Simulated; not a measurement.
Species: O3+. Configuration: [He] 2s2 2p1. Calculated with a radial shooting solver on a logarithmic mesh with Libxc functionals: scalar-relativistic Kohn-Sham, revPBE, spin-unpolarised, spherical densities, finite nucleus; Fermi nuclear charge, rms radius 2.6991 fm.

Local quantities along the radius. ELF = 1/(1 + alpha^2) is the electron localisation function; alpha = (tau - tau_W)/tau_unif compares the Pauli kinetic energy density with that of the uniform gas; 4 pi r^2 rho is in e/bohr; r v_xc is r times the local exchange-correlation potential (hartree bohr). tau is taken from the large components.

r (bohr)    ELF     alpha  4 pi r^2 rho    r v_xc
0.01031   1.000  0.001409        0.3653  -0.09965
0.01143   1.000  0.001443        0.4415   -0.1066
0.01259   1.000  0.001479        0.5250   -0.1136
0.01397   1.000  0.001525        0.6320   -0.1219
0.01537   1.000  0.001573        0.7484   -0.1302
0.01706   1.000  0.001633        0.8966   -0.1400
0.01878   1.000  0.001697         1.057   -0.1498
0.02083   1.000  0.001778         1.258   -0.1613
0.02293   1.000  0.001865         1.474   -0.1728
0.02525   1.000  0.001967         1.720   -0.1852
0.02801   1.000  0.002097         2.025   -0.1995
0.03083   1.000  0.002240         2.345   -0.2137
0.03421   1.000  0.002425         2.734   -0.2300
0.03766   1.000  0.002631         3.134   -0.2460
0.04179   1.000  0.002904         3.611   -0.2644
0.046     1.000  0.003213         4.090   -0.2822
0.05104   1.000  0.003631         4.645   -0.3024
0.05618   1.000  0.004118         5.184   -0.3217
0.06234   1.000  0.004792         5.785   -0.3432
0.06862   1.000  0.005601         6.342   -0.3634
0.07614   1.000  0.006758         6.927   -0.3855
0.08382   1.000  0.008196         7.430   -0.4057
0.09226   1.000   0.01014         7.875   -0.4254
0.1024    1.000   0.01311         8.262   -0.4457
0.1127    1.000   0.01705         8.506   -0.4632
0.125     0.999   0.02335         8.622   -0.4799
0.1376    0.999   0.03218         8.572   -0.4929
0.1527    0.998   0.04720         8.336   -0.5033
0.1681    0.995   0.06959         7.948   -0.5090
0.1865    0.988    0.1103         7.360   -0.5101
0.2053    0.970    0.1750         6.686   -0.5060
0.2278    0.918    0.2998         5.862   -0.4963
0.2508    0.795    0.5073         5.065   -0.4834
0.2761    0.569    0.8709         4.290   -0.4692
0.3063    0.296     1.541         3.539   -0.4552
0.3372    0.142     2.453         2.979   -0.4426
0.3741    0.075     3.510         2.556   -0.4155
0.4118    0.060     3.969         2.352   -0.3675
0.457     0.076     3.476         2.326   -0.3574
0.503     0.139     2.488         2.450   -0.4342
0.5582    0.303     1.517         2.688   -0.5220
0.6144    0.532    0.9378         2.936   -0.5828
0.6817    0.741    0.5905         3.162   -0.6367
0.7504    0.847    0.4249         3.271   -0.6739
0.8327    0.899    0.3349         3.239   -0.6978
0.9166    0.919    0.2968         3.057   -0.7038
1.009     0.925    0.2849         2.742   -0.6933
1.119     0.920    0.2940         2.291   -0.6617
1.232     0.906    0.3220         1.827   -0.6138
1.367     0.875    0.3787         1.334   -0.5477
1.505     0.821    0.4662        0.9323   -0.4872
1.67      0.721    0.6225        0.5850   -0.4418
1.838     0.572    0.8643        0.3524   -0.4272
2.04      0.363     1.323        0.1860   -0.4280
2.245     0.184     2.103       0.09402   -0.4179
2.491     0.066     3.771       0.04017   -0.3755
2.743     0.020     7.021       0.01636   -0.3117
3.043     0.004     15.15      0.005402   -0.2337
3.35      0.001     33.85      0.001697   -0.1674

On this mesh the ELF has minima near r = 0.41 bohr, which separate the shells, and maxima near 1.0 (0.92).

Self-consistent cycle (total energy in hartree, residual of the potential): 1: -71.057662, 2e+00; 2: -71.166719, 2e+00; 3: -71.250469, 4e-02; 4: -71.250539, 1e-02; 5: -71.250546, 6e-04; 6: -71.250546, 2e-05; 7: -71.250546, 8e-06; 8: -71.250546, 3e-07; 9: -71.250546, 2e-07; 10: -71.250546, 8e-08; 11: -71.250546, 5e-08; 12: -71.250546, 1e-09.

The run behind this took 0.06 s of wall time on one thread (processor not recorded).
